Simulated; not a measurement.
Results of a calculation; reference values are marked as such.
Question: Coulomb parameter of the 4f shell of the promethium ion Pm2+ in the model configuration [Xe] 4f4 6s1, as a second difference U = [E(n + 0.5) + E(n - 0.5) - 2 E(n)] / (0.5)^2 with all orbitals relaxed. "Bare": the charge of the atom changes with n. "Screened": the 6s shell takes up the change at fixed total charge, which measures U(4f,4f) + U(6s,6s) - 2 U(4f,6s). Code: a radial shooting solver on a logarithmic mesh with Libxc functionals. Model: Dirac Kohn-Sham, PBE, spin-unpolarised, spherical densities, point nucleus; open shells are shared between the two j in proportion to 2j + 1. Estimate both.

Answer: U(bare) = 16.868 eV, U(screened by 6s) = 7.092 eV.

Run times: 5 timed runs behind this took 0.15 to 0.17 s of wall time each (median 0.17 s), on one thread (processor not recorded).
